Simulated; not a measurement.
S+, 15 electrons, occupied as [Ne] 3s2 3p3. All-electron calculation, non-relativistic Kohn-Sham, PBE, spin-polarised, spherical densities, point nucleus; open shells are filled with parallel spins first. Program: a radial shooting solver on a logarithmic mesh with Libxc functionals.

Normalised radial functions P(r) = r R(r), r in bohr:

r	2s down	2p down
0.005261	0.1652	0.0034
0.00685	0.2096	0.0058
0.00892	0.2638	0.0096
0.01152	0.3264	0.0157
0.015	0.4009	0.0259
0.01954	0.4833	0.0424
0.02524	0.5653	0.0676
0.03286	0.6422	0.1081
0.04279	0.6943	0.1698
0.05527	0.6982	0.2577
0.07197	0.6243	0.3857
0.09371	0.4408	0.5575
0.1211	0.1395	0.7647
0.1576	-0.2883	1.0049
0.2053	-0.7778	1.2369
0.2651	-1.2078	1.4011
0.3452	-1.4735	1.4459
0.4496	-1.4628	1.3241
0.5807	-1.1953	1.0589
0.7562	-0.7771	0.7064
0.9846	-0.3882	0.3793
1.272	-0.1462	0.1606
1.656	-0.0362	0.0475
2.157	-0.0055	0.0091
2.786	-0.0005	0.0011
3.627	0.0000	0.0001
4.723	0.0000	0.0000
6.101	0.0000	0.0000
7.945	0.0000	0.0000
10.34	0.0000	0.0000

2s down: eigenvalue -221.52 eV, 1 radial node at r = 0.133 bohr, <r> = 0.481 bohr, 90 % of the charge inside 0.753 bohr. 2p down: eigenvalue -167.52 eV, 0 radial nodes, <r> = 0.443 bohr, 90 % of the charge inside 0.737 bohr.

The calculation behind this took 0.1 s of wall time on one thread (processor not recorded).
